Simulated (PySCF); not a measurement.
Job file and geometry (Å, from PBE0-D3(BJ)/def2-SVP) of an NMR shielding run on `C[c-]12->[Hf+]345([I])([I])([I])<-[cH]([cH]->3[cH]->41)[cH]->52`, C6H7HfI3, GIAO KT2/pcSseg-1 Hf:def2-TZVP I:def2-TZVP NMR shielding, core potentials past Kr, else non-relativistic, gas phase (PySCF 2.14.0, density-fitted response routines); density fitting, a coarse starting grid and PySCF grid level 2 are the driver's defaults:

```
$ OMP_NUM_THREADS=1 python probes_run.py task.json out

{"job": {"kind": "nmr", "xc": "KT2", "basis": {"default": "pcSseg-1", "Hf": "def2-TZVP", "I": "def2-TZVP"}, "pop": false}, "charge": 0, "multiplicity": 1}
Hf    -0.293137    -0.461005    -1.492176
C      0.353727     0.514979     0.718798
C      1.231901     1.720901     0.797427
C     -1.066800     0.507154     0.666040
C     -1.511316    -0.837291     0.630690
C     -0.368436    -1.674858     0.668007
C      0.776848    -0.843504     0.720607
H      2.212583     1.531746     0.339066
H      1.397989     1.999410     1.850778
H      0.774921     2.582446     0.290342
H     -1.703917     1.390074     0.654332
H     -2.547033    -1.169745     0.565712
H     -0.373165    -2.763686     0.641776
H      1.811445    -1.181984     0.753077
I      2.246227    -0.496547    -2.493280
I     -1.416032     1.762197    -2.603303
I     -1.554344    -2.580877    -2.647633
```

Q: What does the program print?

A: 
```
coarse grid: 81304 points
cycle   1  E = -1154.4439343258  dE = -1.163e+02  |g| = 9.203e+00  |ddm| = 3.460e+01
cycle   2  E = -532.7297911812  dE =  6.217e+02  |g| = 2.926e+01  |ddm| = 2.679e+02
cycle   3  E = -1128.4281995947  dE = -5.957e+02  |g| = 1.009e+01  |ddm| = 2.379e+02
cycle   4  E = -1148.5173511486  dE = -2.009e+01  |g| = 9.296e+00  |ddm| = 4.505e+01
cycle   5  E = -1182.6935050829  dE = -3.418e+01  |g| = 1.877e+00  |ddm| = 8.598e+00
cycle   6  E = -1177.9790752577  dE =  4.714e+00  |g| = 4.784e+00  |ddm| = 6.232e+00
cycle   7  E = -1183.2714360819  dE = -5.292e+00  |g| = 1.333e+00  |ddm| = 3.857e+00
cycle   8  E = -1183.2150032292  dE =  5.643e-02  |g| = 1.434e+00  |ddm| = 2.354e+00
cycle   9  E = -1183.7459882565  dE = -5.310e-01  |g| = 3.236e-01  |ddm| = 1.088e+00
cycle  10  E = -1183.7697412110  dE = -2.375e-02  |g| = 1.891e-01  |ddm| = 5.570e-01
cycle  11  E = -1183.7801779026  dE = -1.044e-02  |g| = 6.097e-02  |ddm| = 2.847e-01
cycle  12  E = -1183.7810693090  dE = -8.914e-04  |g| = 1.997e-02  |ddm| = 7.999e-02
cycle  13  E = -1183.7811729182  dE = -1.036e-04  |g| = 5.395e-03  |ddm| = 2.602e-02
cycle  14  E = -1183.7811808628  dE = -7.945e-06  |g| = 1.660e-03  |ddm| = 7.157e-03
final grid: 162360 points
cycle  15  E = -1183.7818484912  dE =  3.432e-07  |g| = 3.679e-03  |ddm| = 9.351e-03
cycle  16  E = -1183.7818279642  dE =  2.053e-05  |g| = 9.144e-03  |ddm| = 1.569e-02
cycle  17  E = -1183.7818516063  dE = -2.364e-05  |g| = 1.747e-03  |ddm| = 1.138e-02
cycle  18  E = -1183.7818524082  dE = -8.019e-07  |g| = 4.153e-04  |ddm| = 1.881e-03
cycle  19  E = -1183.7818524541  dE = -4.596e-08  |g| = 6.695e-05  |ddm| = 4.498e-04
cycle  20  E = -1183.7818524551  dE = -9.663e-10  |g| = 2.181e-05  |ddm| = 9.064e-05
converged SCF energy = -1183.7818524551

GIAO shielding tensors (ppm)
atom      isotropic    diamagn.    paramagn.     s11        s22        s33       span
  0 Hf         nan         nan         nan        nan        nan        nan        nan
  1 C       58.432     256.677    -198.244     12.592     14.179    148.527    135.935
  2 C      163.152     245.711     -82.560    149.816    158.106    181.534     31.718
  3 C       71.398     246.781    -175.383     13.260     52.618    148.316    135.056
  4 C       73.208     252.201    -178.993     17.648     49.259    152.716    135.068
  5 C       73.166     251.893    -178.726     15.358     51.119    153.022    137.664
  6 C       71.866     246.759    -174.893     14.036     53.288    148.274    134.238
  7 H       28.733      28.855      -0.122     23.722     29.606     32.873      9.151
  8 H       28.719      26.403       2.316     24.159     24.975     37.025     12.866
  9 H       28.826      28.802       0.024     24.221     29.197     33.060      8.839
 10 H       24.473      32.524      -8.051     22.113     25.109     26.196      4.084
 11 H       24.776      30.836      -6.061     22.382     24.777     27.168      4.785
 12 H       24.586      30.985      -6.399     21.806     25.033     26.918      5.112
 13 H       24.560      32.325      -7.765     22.234     25.331     26.116      3.882
 14 I          nan         nan         nan        nan        nan        nan        nan
 15 I          nan         nan         nan        nan        nan        nan        nan
 16 I          nan         nan         nan        nan        nan        nan        nan
```

Q: Turn these shieldings into chemical shifts. δ = σ(ref) − σ, references computed at the same level: TMS for $^{13}$C (183.22 ppm) and $^{1}$H (31.18 ppm).

A: Averaging equivalent atoms: C 1: 124.8; C 3/6: 111.6; C 4/5: 110.0; C 2: 20.1; H 10/13: 6.66; H 11/12: 6.50; H 7/8/9: 2.42 ppm. No reference was computed at this level for Hf, I. 

Hf, I is described by an effective core potential, so it has no shielding of its own here; spin–orbit effects on the atoms bonded to it, which can be large, are absent, and the values of these neighbours are rough.

Size and cost of the density-fitted run: 327 basis functions, 3.4 min wall time on 1 thread of an Arm Neoverse V1, shared host; peak memory 1.4 GiB.
